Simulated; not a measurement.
A made-up structure of C2H3BN, doublet:

```
7
angstrom
B -0.0016 -0.1963 -0.0108
C -0.6757 1.0188 -0.5607
N 0.0457 -1.6378 -0.0369
C 0.8506 -0.9801 0.7203
H -1.4559 0.9057 -1.2693
H -0.3512 1.9697 -0.2231
H 1.6450 -1.1865 1.4268
```

It is relaxed with PBE-D4/def2-SVP and then PBE0-D4/def2-TZVP. Atoms count as bonded within 1.22 times the sum of their covalent radii (H–H: 0.88 Å). The end point is not checked to be a true minimum.

Task: Does its bonding change? (Judge from chemistry; the calculation decides.)

Result: Computed: No: no bond forms or breaks.

Where it ends: The first stage lowers the energy by 0.46 eV in 12 steps. It ends as C₂H₃BN ([CH2][B]1[CH][N]1):
```csv
atom,x (Å),y (Å),z (Å)
B1,0.0346,-0.1597,-0.0281
C2,-0.7019,1.0329,-0.5692
N3,0.2846,-1.5761,-0.1830
C4,0.8807,-0.9910,0.8077
H5,-1.6534,0.9366,-1.0822
H6,-0.3294,2.0463,-0.4691
H7,1.5418,-1.3955,1.5703
```

Labels in which every atom is bracketed show which atoms are joined, not bond orders.

For scale, one of the runs: PBE0-D4/def2-TZVP relaxation, 142 basis functions, launched by `dft run in.yaml --threads 2 --pin off --events-out ev --progress --plain --max-ram 4352MiB`. Hardware: 2 CPU threads of an Arm Neoverse V1, shared host. Wall time about 41 s.
